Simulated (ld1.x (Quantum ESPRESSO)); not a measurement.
# LDA (PZ) PAW dataset for silicon, scalar-relativistic all-electron reference.

silicon, PAW, made with ld1.x (Quantum ESPRESSO) 7.5 (LDA (PZ), scalar-relativistic). Core [Ne], reference 3s2 3p2. Waves: 3s (bound): rcut 1.35, rcutus 1.45 bohr; 3s channel at 0.65 Ry: rcut 1.35, rcutus 1.45 bohr; 3p (bound): rcut 1.90, rcutus 2.10 bohr; 3p channel at 0.75 Ry: rcut 1.90, rcutus 2.10 bohr; 3d channel at 0.5 Ry: rcut 1.10, rcutus 1.50 bohr. Local part: all-electron potential smoothed inside 1.90 bohr (lloc = -2). Core correction: a·sin(br)/r model core, default radius (ld1.x builds one for every PAW set, though the input has nlcc=.false.). Augmentation charge: PSQ, radius 0.90 bohr.

All-electron outer shells of the reference configuration (LDA (PZ), scalar-relativistic, ld1.x):

| shell | level (eV) | outermost node (bohr) | outermost maximum (bohr) |
| --- | --- | --- | --- |
| 2s | -138.73 | 0.15 | 0.45 |
| 2p | -95.60 | – | 0.39 |
| 3s | -10.88 | 0.72 | 1.77 |
| 3p | -4.17 | 0.72 | 2.14 |

Does this generation succeed?

No. ld1.x (Quantum ESPRESSO) 7.5 stopped with "new_paw_hamiltonian: negative rho": the spherical valence density built from the smooth waves and the augmentation charge turned negative at some radius.

Cost: the calculation behind this lasted 0.1 s of wall time on one thread (processor not recorded).
